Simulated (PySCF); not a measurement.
Atom-mapped SMILES (the numbers label the heavy atoms): `[CH3:1][C:2](=[O:3])/[P:4]=[P:5]\[C:6]([F:7])([F:8])[F:9]`; H(Xn) means a hydrogen on atom n.

Averaged over atoms made equivalent by symmetry, fast rotation or ring inversion, no solvent, non-relativistic, one conformer. Structure optimised with PBE0-D3(BJ)/def2-SVP; shielding tensors at HF/pcSseg-1 (GIAO); PySCF 2.14.0 with density-fitted response routines.

Scale: TMS for 13C (σ = 190.85 ppm) and 1H (σ = 31.69 ppm); H2O for 17O (σ = 333.31 ppm); H3PO4 for 31P (σ = 356.22 ppm); 19F (σ = 246.35 ppm) vs CFCl3 (reference shieldings calculated alike).

| atoms | nucleus | count | δ (ppm) |
| --- | --- | --- | --- |
| H(C1) | 1H | 3 | 2.55 |
| C1 | 13C | 1 | ? |
| F7/F8/F9 | 19F | 3 | -34.1 |
| C6 | 13C | 1 | 116.6 |
| C2 | 13C | 1 | 218.2 |
| O3 | 17O | 1 | 782.9 |
| P4 | 31P | 1 | 666.7 |
| P5 | 31P | 1 | ? |

Fill in the missing shifts.

## Answers


- C1: 33.6 ppm, methyl carbon α to a carbonyl; α to the electron-withdrawing carbonyl group
- P5: 556.7 ppm, phosphorus bonded to C, P

Shifts are as computed. Against solution values, carbons near 30 ppm lie about -0 ppm off and those near 130 ppm about +7 ppm. Of 1313 compounds with measured shifts, 239 miss one by over three times the rms of a fit or turn the order of signals round; such compounds aren't used in these exercises. Unscaled 19F shifts against computed CFCl3 carry errors that often reach 10 to 50 ppm. Unscaled 17O shifts of doubly bonded oxygen tend to come out too high, by tens of ppm or more. Experimental scales use liquid or dissolved standards, which lie at an offset from isolated H2O (liquid H2O: subtract about 36 ppm) and H3PO4.

Cost: the HF/pcSseg-1 NMR shielding run behind this (12 atoms in its input) took 13 s of wall time on one thread of Arm Neoverse V2, with a peak memory of 0.86 GiB. The host was shared with other jobs, which can slow a run.
